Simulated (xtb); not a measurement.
CH3Cl2Si (SMILES C[Si](Cl)Cl), doublet, geometry from GFN2-xTB. Base run: GFN1-xTB in xtb.

Geometry (Å):
```xyz
7

C     -2.0189    -0.4884    -0.0092
Si    -0.2308    -0.0974    -0.5333
Cl     1.0486    -1.4271     0.3371
Cl     0.2741     1.7796     0.0869
H     -2.1104    -0.4259     1.0744
H     -2.3090    -1.4888    -0.3136
H     -2.7204     0.2147    -0.4465
```
Charge 0, spin multiplicity 2.
All else is at xtb's defaults.
Base energy -14.15283 Eh.

Variants of this job, named by their change:

| change | ΔE vs base (kcal/mol) | SCF cycles | outcome |
|---|---|---|---|
| base | 0.000 | 9 | converged |
| charge = 2; multiplicity = 2 | 731.0 | 16 | converged |
| charge = 0; multiplicity = 6 | - | - | not converged |
| charge = 0; multiplicity = 4 | 187.3 | 15 | converged |
| charge = 1; multiplicity = 1 | 265.7 | 10 | converged |
| charge = 1; multiplicity = 3 | 342.3 | 16 | converged |
| charge = -1; multiplicity = 1 | -140.0 | 12 | converged |

All states are at the same geometry, so the differences are vertical. In GFN-xTB differences between charges lack an empirical shift and aren't ionisation energies, and spin states lack spin polarisation.
